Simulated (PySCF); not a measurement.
# Distorted geometries of At(CH3)2Cl

At(CH3)2Cl (singlet). PySCF 2.14.0, RKS BP86, At def2-SVP with ECP60, C def2-SVP, H def2-SVP, Cl def2-SVP; non-relativistic Hamiltonian with scalar-relativistic core potentials where named; density fitting; no spin-orbit coupling. Relaxed geometry:

```xyz
10

At   -0.2555    0.3225   -0.0168
C     2.0159    0.3903   -0.2387
H     2.2350    0.7540   -1.2577
H     2.4035    1.0553    0.5525
H     2.2513   -0.6787   -0.0834
C    -0.3008    2.6774   -0.3840
H     0.1018    2.8892   -1.3919
H    -1.3658    2.9728   -0.3188
H     0.2913    3.1759    0.4059
Cl    0.1488   -2.3579    0.3604
```

Q: Order these distorted geometries by energy above the relaxed one, lowest first.
A.
```xyz
10

At   -0.1092    0.4479   -0.1163
C     1.7808    0.3553   -0.1725
H     2.2097    0.9172   -1.3109
H     2.3851    1.0479    0.4174
H     2.3039   -0.9343   -0.1160
C    -0.4176    2.6785   -0.3827
H     0.2955    2.8958   -1.2156
H    -1.3155    3.0027   -0.2746
H     0.3464    3.1653    0.5273
Cl    0.0463   -2.3757    0.2714
```
B.
```xyz
10

At   -0.2561    0.3196    0.0092
C     2.1204    0.3050   -0.3317
H     2.1396    0.7561   -1.2645
H     2.4164    1.0748    0.6038
H     2.2044   -0.6244   -0.0070
C    -0.2745    2.8387   -0.3734
H     0.0624    2.9203   -1.3970
H    -1.4155    2.9046   -0.4147
H     0.2912    3.1220    0.3938
Cl    0.2370   -2.4160    0.4090
```
C.
```xyz
10

At   -0.3198    0.5211   -0.0266
C     1.9508    0.4072   -0.2843
H     2.2685    0.7107   -1.2292
H     2.3277    1.0226    0.6151
H     2.1823   -0.5582    0.0131
C    -0.2229    2.6360   -0.4462
H     0.1280    2.8050   -1.4642
H    -1.3828    3.0761   -0.3607
H     0.3909    2.9906    0.2916
Cl    0.2027   -2.4105    0.5189
```

A: C (1.15 eV), B (1.44 eV), A (4.29 eV).

Q: Which forces (eV/Å) act in the one that lies 1.44 eV up?

A: 
```
At   0.52  0.22 -0.15
C   -1.55  6.68  4.28
H    0.68  0.50 -2.48
H   -0.39 -1.77 -2.55
H    0.89 -5.36  0.81
C   -4.48 -3.27 -3.70
H    0.72  0.31 -0.54
H    1.23  0.48  0.68
H    2.45  1.93  3.68
Cl  -0.08  0.30 -0.03
```
Forces carry noise of the integration grid, about 0.01 to 0.03 eV/Å.

Time and hardware: 4 timed runs behind this (inputs of 10 atoms) took 3.6 to 53 s of wall time each, on 2 threads of Arm Neoverse V2. The hosts were shared with other jobs, which can slow a run.
